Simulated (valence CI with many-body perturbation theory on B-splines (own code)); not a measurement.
**Level structure of Ra LXXV**

Level of theory: configuration interaction combined with many-body perturbation theory (CI+MBPT): four valence electrons over a frozen Dirac-Fock core [Ne], radial functions for each j: 11 s, 11 p, 10 d, 8 f, 5 g, 2 h, with the one-electron correlation potential Σ1 (screened to all orders), the two-electron term Σ2, the three-electron term Σ3, Breit, model QED; selected single and double excitations, second order for the rest, scaled by the run's own slope (own B-spline code, finite nucleus).

The last digits are not significant, and no measured levels were compared; by estimate large intervals hold to a few tenths of a per cent, small ones and those within an open d or f shell to about a per cent. Among the levels kept, up to 590 cm⁻¹ of a level comes from second order outside the variational space, and about a tenth of that is noise between levels of different J, which matters for small intervals.

Levels 1 to 45 of 165, with energies above the lowest level, (3s^2 3p1/2^2) J=0. "Leading %" is the weight of the configuration and term that name the level; weights of strongly mixed levels are sums over their largest components and can fall short. In the jj column 3d3/2^4 stands for four electrons in 3d with j = 3/2. Lifetimes count E1, E2, E3, M1 and M2 decay at the calculated energies, and are blank where another channel may lead or the interval is too uncertain; long ones can be off by a factor of two.

```tsv
No.	Configuration	Term	J	E (eV)	Leading %	Second component	g	Lifetime	Leading jj
1	3s²3p²	³P	0	0.0	68	32 % 3s²3p² ¹S			3s^2 3p1/2^2 (100 %)
2	3s²3p²	³P	1	821.4	100		1.483	299 ps	3s^2 3p1/2 3p3/2 (100 %)
3	3s²3p²	¹D	2	832.5	65	34 % 3s²3p² ³P	1.150	7.63 ns	3s^2 3p1/2 3p3/2 (100 %)
4	3s3p³	³P°	2	1047.8	48	25 % 3s3p³ ⁵S°	1.493	21.0 ps	3s 3p1/2^2 3p3/2 (98 %)
5	3s3p³	³D°	1	1078.8	24	24 % 3s3p³ ¹P°	1.044	361 fs	3s 3p1/2^2 3p3/2 (76 %)
6	3s²3p3d	³F°	2	1095.6	74	19 % 3s²3p3d ¹D°	0.749	57.3 ps	3s^2 3p1/2 3d3/2 (99 %)
7	3s²3p3d	³D°	1	1155.6	39	24 % 3s²3p3d ¹P°	0.892	44.8 fs	3s^2 3p1/2 3d3/2 (77 %)
8	3s²3p3d	³P°	2	1301.9	47	34 % 3s²3p3d ³D°	1.274	1.25 ps	3s^2 3p1/2 3d5/2 (98 %)
9	3s²3p3d	³F°	3	1304.4	48	29 % 3s²3p3d ¹F°	1.094	1.70 ps	3s^2 3p1/2 3d5/2 (100 %)
10	3s3p²3d	³D	1	1327.7	47	35 % 3s3p²3d ⁵F	0.456	10.8 ps	3s 3p1/2^2 3d3/2 (100 %)
11	3s3p²3d	³D	2	1337.3	30	16 % 3s3p²3d ⁵F	1.102	11.1 ps	3s 3p1/2^2 3d3/2 (99 %)
12	3s3p²3d	³D	3	1528.2	38	18 % 3s3p²3d ⁵D	1.327	1.59 ps	3s 3p1/2^2 3d5/2 (99 %)
13	3s3p²3d	³D	2	1545.9	26	24 % 3s3p²3d ³F	1.031	1.48 ps	3s 3p1/2^2 3d5/2 (99 %)
14	3s²3p²	³P	2	1663.5	65	34 % 3s²3p² ¹D	1.309	61.2 ps	3s^2 3p3/2^2 (99 %)
15	3s²3p²	¹S	0	1688.7	67	32 % 3s²3p² ³P		82.2 ps	3s^2 3p3/2^2 (99 %)
16	3s3p³	³D°	2	1855.3	49	45 % 3s3p³ ⁵S°	1.521	426 fs	3s 3p1/2 3p3/2^2 (95 %)
17	3s3p³	³D°	3	1879.7	95		1.304	602 fs	3s 3p1/2 3p3/2^2 (95 %)
18	3s3p³	³P°	0	1891.6	82	17 % 3s²3p3d ³P°		361 fs	3s 3p1/2 3p3/2^2 (82 %)
19	3s3p³	¹D°	2	1908.6	50	16 % 3s²3p3d ³D°	1.089	181 fs	3s 3p1/2 3p3/2^2 (65 %)
20	3s3p³	³P°	1	1911.2	28	19 % 3s3p³ ³S°	1.253	223 fs	3s 3p1/2 3p3/2^2 (76 %)
21	3s3p³	³P°	1	1927.1	32	28 % 3s3p³ ³S°	1.322	65.8 fs	3s 3p1/2 3p3/2^2 (98 %)
22	3s²3p3d	³F°	3	1963.8	48	38 % 3s²3p3d ¹F°	1.066	102 fs	3s^2 3p3/2 3d3/2 (95 %)
23	3s²3p3d	³P°	1	1974.1	41	30 % 3s²3p3d ³D°	1.116	51.4 fs	3s^2 3p3/2 3d3/2 (76 %)
24	3s²3p3d	³P°	0	1975.0	82	18 % 3s3p³ ³P°		64.3 fs	3s^2 3p3/2 3d3/2 (82 %)
25	3s²3p3d	³D°	2	1975.1	34	25 % 3s3p³ ¹D°	1.051	41.2 fs	3s^2 3p3/2 3d3/2 (62 %)
26	3s3p²3d	⁵F	2	2113.8	32	14 % 3s3p²3d ³P	1.118	1.31 ps	3s 3p1/2 3p3/2 3d3/2 (82 %)
27	3s²3p3d	³F°	4	2115.2	99		1.231	165 ps	3s^2 3p3/2 3d5/2 (99 %)
28	3s3p²3d	⁵D	0	2120.5	76	14 % 3s3p²3d ³P		5.83 ps	3s 3p1/2 3p3/2 3d3/2 (96 %)
29	3s3p²3d	⁵D	1	2123.4	49	23 % 3s3p²3d ⁵F	1.103	3.35 ps	3s 3p1/2 3p3/2 3d3/2 (100 %)
30	3s²3p3d	¹D°	2	2128.5	43	43 % 3s²3p3d ³P°	1.209	1.88 ps	3s^2 3p3/2 3d5/2 (98 %)
31	3s3p²3d	⁵F	3	2130.7	41	36 % 3s3p²3d ³F	1.112	3.02 ps	3s 3p1/2 3p3/2 3d3/2 (99 %)
32	3p⁴	³P	2	2144.7	35	18 % 3p⁴ ¹D	1.222	208 fs	3p1/2^2 3p3/2^2 (53 %)
33	3s3p²3d	³G	4	2152.6	32	21 % 3s3p²3d ¹G	1.133	14.5 ps	3s 3p1/2 3p3/2 3d3/2 (98 %)
34	3s²3p3d	³D°	3	2153.6	65	32 % 3s²3p3d ¹F°	1.205	734 fs	3s^2 3p3/2 3d5/2 (97 %)
35	3p⁴	¹S	0	2163.5	43	23 % 3p⁴ ³P		174 fs	3p1/2^2 3p3/2^2 (66 %)
36	3s²3p3d	¹P°	1	2167.4	62	26 % 3s²3p3d ³P°	1.069	1.00e+03 fs	3s^2 3p3/2 3d5/2 (98 %)
37	3s3p²3d	³F	2	2168.9	53	9 % 3s²3d² ³F	0.906	178 fs	3s 3p1/2 3p3/2 3d3/2 (86 %)
38	3s3p²3d	³D	3	2179.2	32	19 % 3s3p²3d ¹F	1.196	93.2 fs	3s 3p1/2 3p3/2 3d3/2 (98 %)
39	3s3p²3d	³P	1	2184.9	29	24 % 3s3p²3d ⁵P	1.589	87.4 fs	3s 3p1/2 3p3/2 3d3/2 (99 %)
40	3s3p²3d	³G	3	2189.3	39	20 % 3s3p²3d ³F	0.978	83.8 fs	3s 3p1/2 3p3/2 3d3/2 (99 %)
41	3s3p²3d	³D	1	2190.8	47	14 % 3s3p²3d ¹P	0.836	73.7 fs	3s 3p1/2 3p3/2 3d3/2 (99 %)
42	3s3p²3d	³D	2	2190.9	22	16 % 3s3p²3d ⁵P	1.313	57.4 fs	3s 3p1/2 3p3/2 3d3/2 (83 %)
43	3s3p²3d	³F	2	2223.0	22	17 % 3s²3d² ³F	0.966	45.6 fs	3s 3p1/2 3p3/2 3d3/2 (64 %)
44	3s3p²3d	³D	1	2225.5	39	25 % 3s3p²3d ¹P	0.982	41.6 fs	3s 3p1/2 3p3/2 3d3/2 (98 %)
45	3s3p²3d	³P	0	2230.0	40	20 % 3s²3d² ³P		53.5 fs	3s 3p1/2 3p3/2 3d3/2 (44 %)
```

The ionisation energy to 3s²3p ²P°1/2 of the next ion comes out as 10188 eV (NIST: 10190 ± 90 eV (theoretical)). All 165 levels together are meant to be complete up to 3391.9 eV.

A run of the calculation behind this needed 1.8 min (wall time) on one thread of Arm Neoverse V2. The host was shared with other jobs.
